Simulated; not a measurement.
Program: an electronic-structure code.

Input file:

```yaml
crystal:
  lattice:
    - [5.374012, 0.0, 0.0]
    - [4.030509, 6.981046, 0.0]
    - [0.0, 0.0, 21.581793]
  atoms:
    - { symbol: Rh, position: [0.0, 0.0, 0.0463354] }
    - { symbol: Rh, position: [0.5, 0.0, 0.0463354] }
    - { symbol: Rh, position: [0.0, 0.3333333, 0.0463354] }
    - { symbol: Rh, position: [0.5, 0.3333333, 0.0463354] }
    - { symbol: Rh, position: [0.0, 0.6666667, 0.0463354] }
    - { symbol: Rh, position: [0.5, 0.6666667, 0.0463354] }
    - { symbol: Rh, position: [0.1666667, 0.1111111, 0.1479919] }
    - { symbol: Rh, position: [0.6666667, 0.1111111, 0.1479919] }
    - { symbol: Rh, position: [0.1666667, 0.4444444, 0.1479919] }
    - { symbol: Rh, position: [0.6666667, 0.4444444, 0.1479919] }
    - { symbol: Rh, position: [0.1666667, 0.7777778, 0.1479919] }
    - { symbol: Rh, position: [0.6666667, 0.7777778, 0.1479919] }
    - { symbol: Rh, position: [-0.1666667, 0.2222222, 0.2496485] }
    - { symbol: Rh, position: [0.3333333, 0.2222222, 0.2496485] }
    - { symbol: Rh, position: [-0.1666667, 0.5555556, 0.2496485] }
    - { symbol: Rh, position: [0.3333333, 0.5555556, 0.2496485] }
    - { symbol: Rh, position: [-0.1666667, 0.8888889, 0.2496485] }
    - { symbol: Rh, position: [0.3333333, 0.8888889, 0.2496485] }
    - { symbol: Rh, position: [0.0, 0.0, 0.3513051] }
    - { symbol: Rh, position: [0.5, 0.0, 0.3513051] }
    - { symbol: Rh, position: [0.0, 0.3333333, 0.3513051] }
    - { symbol: Rh, position: [0.5, 0.3333333, 0.3513051] }
    - { symbol: Rh, position: [0.0, 0.6666667, 0.3513051] }
    - { symbol: Rh, position: [0.5, 0.6666667, 0.3513051] }
    - { symbol: C, position: [0.0041635, 0.0090244, 0.5907919] }
    - { symbol: O, position: [-0.1821429, 0.1685763, 0.5954254] }
    - { symbol: O, position: [0.1904698, -0.1505275, 0.5954254] }
basis:
  ecutwfc: 420.0
kpoints:
  mp_grid: { grid: [2, 2, 1] }
hamiltonian:
  xc: pbesol
scf:
  occupations: { method: fermi_dirac, width: 0.15 }
  lower_state_search: "off"
  max_iter: 83
md:
  timestep: 50.0
  n_steps: 25
  ensemble: nve
  initial_velocities: zero
  seed: 805701
  initial_site_velocities:
    - { site: 24, velocity: [0.008513, 0.0, -0.010145] }
    - { site: 25, velocity: [0.008513, 0.0, -0.010145] }
    - { site: 26, velocity: [0.008513, 0.0, -0.010145] }
  constraints: [{ sites: [0, 1, 2, 3, 4, 5] }]
```

Run as:

```bash
$ dft run input.yaml --threads 4 --pin off --max-ram 10240MiB --backend cpu --events-out ev --progress --plain --runs-dir out
```

Task: What happens when this is run, and what is wrong with the input?

Result: The time step is many times too long. The program accepted the input, but its numbers aren't properties of this system. The run was cut off at its time limit.

```
md step     0: t =     0.00 fs  T =   147.4 K  F+E_penalty+E_count = -153488.25507091 eV  E_kin = 0.400000 eV  conserved = -153487.85507047 eV  (12 SCF iters)
md step     1: t =    50.00 fs  T =  7197.2 K  F+E_penalty+E_count = -153476.74813725 eV  E_kin = 19.536592 eV  conserved = -153457.21154572 eV  (17 SCF iters)
Error: SIGTERM received: cancelled by the caller after 40 completed SCF iterations
```

Run time: the PBEsol dynamics run behind this (27 atoms in its input) was stopped at its time limit after 4.1 min of wall time on 4 threads of Intel Xeon Platinum 8259CL (Skylake/Cascade Lake), with a peak memory of 4.6 GiB. The host was shared, so the time is rough. The program was a development build.
